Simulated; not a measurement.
CH9GeNSi (`N[SiH2][CH2][GeH3]`) at its PBE0-D4/def2-TZVP geometry, where that method's forces vanish. Charge 0, multiplicity 1.

```xyz
13

N     1.7016   -0.1650    1.1719
Si    0.9896   -0.9565   -0.1761
C    -0.8392   -0.6512   -0.4316
Ge   -1.3213    1.2436   -0.3546
H     1.9264    0.8155    1.1432
H     1.5310   -0.4752    2.1137
H     1.7012   -0.4706   -1.3891
H     1.2134   -2.4177    0.0016
H    -1.4271   -1.1802    0.3244
H    -1.1363   -1.0460   -1.4089
H    -0.3192    2.0800   -1.1746
H    -2.7334    1.4806   -0.9208
H    -1.2866    1.7425    1.1008
```

Question: What forces (eV/Å) does r2SCAN-D4/def2-TZVPP give on these atoms? (An estimate is asked.)

Answer: Computed: 
```
N1   0.030 -0.030 -0.029
Si2  0.022 -0.018 -0.034
C3   0.005 -0.033 -0.005
Ge4 -0.028  0.088  0.002
H5  -0.005  0.019  0.026
H6  -0.003  0.023  0.032
H7  -0.012 -0.012  0.021
H8  -0.003  0.025 -0.005
H9  -0.009  0.008 -0.015
H10 -0.018  0.005  0.010
H11 -0.047 -0.039  0.039
H12  0.066 -0.009  0.026
H13  0.000 -0.026 -0.068
```

Wall times of runs on this molecule (13 atoms): PBE0-D4/def2-TZVPP single point, 3.4 s; r2SCAN-D4/def2-TZVPP single point, 5.5 s; PBE0-D4/def2-TZVP relaxation, 55 s. They ran on 4 threads of Arm Neoverse V2. The hosts were shared, so the times are rough. The program was a development build.
